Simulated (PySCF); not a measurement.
**Distorted geometries of Dy(C7H7)**

Dy(C7H7) (singlet in the valence; each metal's 4f electrons, 9 of them, lie in its core potential, out of spins and levels). PySCF 2.14.0, RKS PBE0, Dy lcecp-1-SVP with ECP55, C def2-SVP, H def2-SVP; non-relativistic Hamiltonian with scalar-relativistic core potentials where named; density fitting; no spin-orbit coupling. Relaxed geometry:

```xyz
15

Dy    0.0000    0.0000   -0.4458
C     1.6491    0.0000    1.3085
C     1.0282    1.2893    1.3085
C    -0.3669    1.6077    1.3085
C    -1.4858    0.7155    1.3085
C    -1.4858   -0.7155    1.3085
C    -0.3670   -1.6077    1.3085
C     1.0282   -1.2893    1.3085
H     2.7410    0.0000    1.2516
H     1.7090    2.1430    1.2516
H    -0.6099    2.6723    1.2516
H    -2.4695    1.1893    1.2516
H    -2.4695   -1.1892    1.2516
H    -0.6100   -2.6723    1.2516
H     1.7089   -2.1430    1.2516
```

Order these distorted geometries by energy above the relaxed one, lowest first.
A.
```xyz
15

Dy   -0.0035   -0.0634   -0.5716
C     1.4531    0.0128    1.3910
C     1.0653    1.3585    1.1941
C    -0.4196    1.5556    1.3396
C    -1.4801    0.6864    1.3101
C    -1.3315   -0.6051    1.2857
C    -0.5260   -1.7915    1.4117
C     1.0253   -1.3814    1.2690
H     2.5546   -0.0494    1.3784
H     1.8375    2.0595    1.3262
H    -0.4287    2.7450    1.0700
H    -2.4627    1.2856    1.3399
H    -2.4903   -1.1641    1.3225
H    -0.5735   -2.6367    1.2389
H     1.7802   -2.0120    1.1699
```
B.
```xyz
15

Dy   -0.2001   -0.1527   -0.2895
C     1.6494   -0.0100    1.3719
C     1.0370    1.3406    1.1816
C    -0.3856    1.6398    1.1743
C    -1.5167    0.7771    1.2503
C    -1.4947   -0.3353    1.3972
C    -0.3312   -1.6522    1.4307
C     0.8212   -1.1977    1.3709
H     2.8467   -0.1146    1.3620
H     1.5109    2.1469    1.2920
H    -0.5704    2.4556    1.2782
H    -2.2942    1.2783    1.1592
H    -2.3697   -1.3113    1.2885
H    -0.4647   -2.9162    1.0545
H     1.7621   -1.9483    1.1536
```
C.
```xyz
15

Dy    0.0026    0.0280   -0.4605
C     1.6987    0.0591    1.2530
C     1.0359    1.2795    1.3595
C    -0.3129    1.5845    1.3317
C    -1.5157    0.7037    1.3746
C    -1.5669   -0.7182    1.3470
C    -0.3709   -1.6796    1.2691
C     1.0388   -1.3072    1.3028
H     2.7257    0.0023    1.2561
H     1.7100    2.1257    1.2384
H    -0.6050    2.7239    1.2460
H    -2.4654    1.2052    1.2162
H    -2.4903   -1.2012    1.2646
H    -0.6197   -2.6681    1.2774
H     1.7354   -2.1376    1.1997
```

C (0.93 eV), A (5.96 eV), B (12.31 eV).

Which forces (eV/Å) act in the one that lies 0.93 eV up?


```
Dy  -0.29 -0.41  0.90
C   -3.81 -3.74  0.51
C    1.49  0.94 -0.47
C   -4.03  1.76  0.09
C    1.71  0.47 -0.59
C    4.48 -0.88 -0.40
C   -0.40  5.84  0.35
C   -0.06  1.52 -0.59
H    2.67  0.10 -0.11
H    0.06  0.38  0.12
H    0.68 -2.25  0.21
H   -0.23  0.28  0.17
H   -1.78 -0.75 -0.11
H   -0.64 -3.10 -0.11
H    0.15 -0.15  0.04
```
Forces carry noise of the integration grid, about 0.01 to 0.03 eV/Å.

An lcecp potential fixes the number of 4f electrons, so in runs with it no electron can move into or out of that shell.

Cost: 4 timed runs behind this (inputs of 15 atoms) took 10 to 60 s of wall time each, on 4 threads of Arm Neoverse V2. The hosts were shared, so the times are rough.
